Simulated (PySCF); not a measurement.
NICS in isomers of C6H11N3.

Probes without a nucleus sit at each ring's centroid and 1 Å off its mean plane on both sides; NICS is minus the shielding there, NICSzz its component along the normal. Level: GIAO PBE0/pcSseg-1 (PySCF, non-relativistic, gas phase) on the GFN2-xTB geometries, one conformer each. Atom numbers follow the mapped SMILES.

**Question.** Order these rings by mean NICS(1)zz, lowest (most negative) first (ppm).
A. ring N5–C6–N7–N8–C9 in `[CH3:1][CH2:2][C@H:3]([CH3:4])[n:5]1[cH:6][n:7][n:8][cH:9]1`
B. ring N5–N6–C7–C8–N9 in `[CH3:1][CH2:2][CH2:3][CH2:4][n:5]1[n:6][cH:7][cH:8][n:9]1`
C. ring C3–C4–N5–N6–N9 in `[CH3:1][CH2:2][c:3]1[cH:4][n:5][n:6]([CH2:7][CH3:8])[n:9]1`

**Answer.** B (-34.9), C (-32.4), A (-31.1).

```json
{"SMILES": "CCCCn1nccn1", "ring": "5-membered ring with 3 N; formal bonds all aromatic", "NICS(0)": "-13.7", "NICS(1)": "-13.5", "NICS(1)zz": "-34.9", "HOMA": "0.99", "rms pucker (Å)": "0.00", "ring atoms with four or more neighbours": "0"}
{"SMILES": "CCc1cnn(CC)n1", "ring": "5-membered ring with 3 N; formal bonds all aromatic", "NICS(0)": "-13.1", "NICS(1)": "-13.2", "NICS(1)zz": "-32.4", "HOMA": "0.99", "rms pucker (Å)": "0.00", "ring atoms with four or more neighbours": "0"}
{"SMILES": "CC[C@H](C)n1cnnc1", "ring": "5-membered ring with 3 N; formal bonds all aromatic", "NICS(0)": "-11.5", "NICS(1)": "-11.4", "NICS(1)zz": "-31.1", "HOMA": "0.90", "rms pucker (Å)": "0.00", "ring atoms with four or more neighbours": "0"}
```

NICS(0) gives the same order. The isotropic NICS(1) gives the same order. HOMA uses Krygowski's 1993 parameters. NICS(1) and NICS(1)zz are means over the two faces.

Timing: 3 timed runs behind this (PBE0/pcSseg-1 NMR shielding; inputs of 20 atoms) needed 30 s to 2.8 min of wall time each, on one thread of Arm Neoverse V2 (where recorded). Some hosts were shared, so the times are rough.
